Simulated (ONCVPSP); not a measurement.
## Transferability test, ONCV potential for Fm

Fm, optimised norm-conserving Vanderbilt (ONCV), made with ONCVPSP 4.0.1 (PBEsol, fully relativistic). Core [Xe] 4f14 5d10, reference 5f12 6s2 6p6 7s1 7p1. Waves: 6s+7s: rc 1.70 bohr, ncon 3, nbas 6, qcut 5.5 1/bohr, 2 projectors; 6p+7p: rc 3.20 bohr, ncon 4, nbas 9, qcut 5.1 1/bohr, 2 projectors; d scattering state at 0.06 Ha: rc 2.70 bohr, ncon 4, nbas 8, qcut 3.8 1/bohr, 2 projectors, debl 1.6 Ha; 5f: rc 1.50 bohr, ncon 4, nbas 8, qcut 13.1 1/bohr, 3 projectors, debl 2.6 Ha. Local part: polynomial inside 1.20 bohr (lpopt 5, dvloc0 6 Ha). Core correction: none.

Open shells are filled in proportion to 2j + 1.

In the d channel the program set the typed energies aside and used 0.050, 1.650 Ha (j = l + 1/2; the other j can differ).

Energies are relative to the spin-unpolarised reference configuration 5f12 6s2 6p6 7s1 7p1; without spin polarisation the order of configurations can differ from experiment.

```
valence configuration  charge  ΔE all-electron (eV)  error AE − PS (meV)
 5f12 6s2 6p6 7s2 7p0       0                -3.364                 -0.6
 5f12 6s2 6p6 7s1 7p0      +1                 3.419                 +0.1
 5f13 6s2 6p6 7s0 7p0      +1                 3.167                  +31
```

(1) What are ΔE and the potential's error for 5f12 6s2 6p6 7s0 7p0?

Levels in the configuration 5f12 6s2 6p6 7s0 7p0:

```
   level  all-electron (eV)  pseudo (eV)
5f j=7/2            -18.631      -18.639
5f j=5/2            -20.600      -20.608
6s j=1/2            -74.549      -74.541
6p j=3/2            -36.393      -36.381
6p j=1/2            -51.174      -51.169
```

Note: no bound ghost flagged; GHOST(+) flagged for s at 30.8 eV, p3/2 at 61.9 eV.

Answers

(1) ΔE = 15.981 eV all-electron; the error (AE − PS) is +0.8 meV.

Run time: the ONCVPSP run behind this took 15 s of wall time on one thread (processor not recorded).
